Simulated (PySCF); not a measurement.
Species: C5H7OS2 (doublet state).
Numbering: `[CH2:1][S@@:2](=[O:3])[C@@H:4]1[CH2:5][CH:6]=[CH:7][S:8]1` (hydrogens: H9, H10 on C1; H11 on C4; H12, H13 on C5; H14 on C6; H15 on C7)

Structure used (GFN2-xTB), in Å, numbered top down from 1:
```xyz
15
C5H7OS2 angstrom
C     -2.836   -0.266   -0.271
S     -1.372   -0.479    0.559
O     -1.121   -1.914    0.706
C     -0.086    0.048   -0.893
C      1.214   -0.633   -0.538
C      2.035    0.370    0.204
C      1.601    1.621    0.127
S      0.137    1.816   -0.819
H     -3.229    0.731   -0.312
H     -3.495   -1.101   -0.393
H     -0.559   -0.265   -1.817
H      1.003   -1.524    0.065
H      1.745   -0.970   -1.436
H      2.920    0.073    0.737
H      2.039    2.503    0.552
```

The hyperfine couplings belong to this conformer and change with its torsions.

Computed, not measured: UKS B3LYP, pcH-1 on C H O S, non-relativistic, mean-field spin-orbit, GIAO (PySCF). Isolated species at its GFN2-xTB geometry (one conformer only). Couplings are sensitive to structure, and on GFN2-xTB geometries they can be far from those on DFT ones. The SCF solution wasn't tested for stability.

**Question.** Give the principal g shifts and their parts.

**Answer.** 
| Δg (ppm) | 1 | 2 | 3 |
| --- | --- | --- | --- |
| relativistic mass correction | -152 | -152 | -152 |
| gauge correction | 26 | 10 | 46 |
| orbital Zeeman/spin–orbit | -962 | 619 | 2685 |
| total | -1087 | 477 | 2580 |

So g = 2.00123, 2.00280, 2.00490 and g_iso = 2.00298; the tensor is rhombic: the two nearest values differ by 43 % of g3 − g1. Axes: g3 points within 7° of the C1–H10 bond.

**Question.** What are the electron Larmor frequencies g μB B/h along the three axes at 350 mT?

**Answer.** 9.8034, 9.8111, 9.8214 GHz for g1, g2 and g3, a range of 18.0 MHz.

**Question.** What effective moment and Curie constant follow for a powder?

**Answer.** With the mean of g² = 4.0119 and S(S+1) = 0.75: μ_eff = √(⟨g²⟩S(S+1)) = 1.735 μB and χT = 0.12505·⟨g²⟩·S(S+1) = 0.376 cm³ K/mol (cgs; spin-Hamiltonian part alone).

**Question.** At 9.61 GHz, how far is the centre of the isotropic spectrum from where a free electron (g = 2.002319) resonates?

**Answer.** B = hν/(g μB) with μB/h = 13.99624 MHz/mT gives 342.91 mT for the free electron and 342.80 mT at g_iso, 0.11 mT lower.

**Question.** In a frozen sample, at which fields do the three g values resonate at 9.5, 34, 94 and 263 GHz (hyperfine left aside), and which band first spreads them over more than twice a line width of 1.0 mT?

**Answer.** 
```
band    GHz  B(g3) mT  B(g2) mT  B(g1) mT  spread mT
   X    9.5    338.55    338.90    339.17       0.62
   Q   34.0   1211.64   1212.92   1213.86       2.22
   W   94.0   3349.84   3353.36   3355.98       6.14
   J  263.0   9372.42   9382.26   9389.59      17.17
```

The spread grows in proportion to the frequency. Q band is the first where it exceeds 2.0 mT.

The largest Mulliken spin populations are on C1 (+0.84) and C4 (+0.15). The angles at C1 add up to 355.8°, so it is nearly planar; its axial dipolar tensor and the negative couplings of its protons fit spin in a p orbital normal to that plane.

The HOMO–LUMO gaps are 5.34 eV among the α and 3.09 eV among the β orbitals.

Time: 96 s (with the writing of density and orbital grids); peak memory 1.1 GiB. Hardware: an Arm Neoverse V2 with one thread, shared host with 32 logical CPUs at a one-minute load of 36.
